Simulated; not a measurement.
Results of a calculation; reference values are marked as such.
Species: N+. Configuration: [He] 2s2 2p2.

Level of theory: scalar-relativistic Kohn-Sham, r2SCAN, spin-unpolarised, spherical densities, finite nucleus; meta-GGA in the generalised Kohn-Sham scheme; Fermi nuclear charge, rms radius 2.5582 fm (a radial shooting solver on a logarithmic mesh with Libxc functionals).

Energy parts (Ry):
part                      energy
total                 -107.91172
kinetic                107.73924
electron-nucleus      -247.74188
Hartree                 44.46921
exchange-correlation   -12.37828

Orbitals (lengths in bohr, moments of r in powers of bohr; <r^-3> diverges for s and p1/2):
| orbital | occ. | eigenvalue (Ry) | <r> | <r^2> | <r^-3> |
|---|---|---|---|---|---|
| 1s | 2 | -29.88907 | 0.2290 | 0.07093 | - |
| 2s | 2 | -2.46088 | 1.245 | 1.851 | - |
| 2p | 2 | -1.51903 | 1.279 | 2.061 | 3.794 |

The highest occupied level is 2p at -20.667 eV. For comparison, the ionisation energy in NIST's Atomic Spectra Database is 29.601 eV (semi-empirical). In exact Kohn-Sham theory the highest level is minus the ionisation energy, but local and semilocal functionals leave it too shallow, through self-interaction and a potential that decays too fast; potentials with the right tail come closer.

Beside tabulated values, note that spin-unpolarised runs miss the spin-polarisation part of the exchange energy of open shells.

Cost: the run behind this took 0.05 s on one thread (processor not recorded).
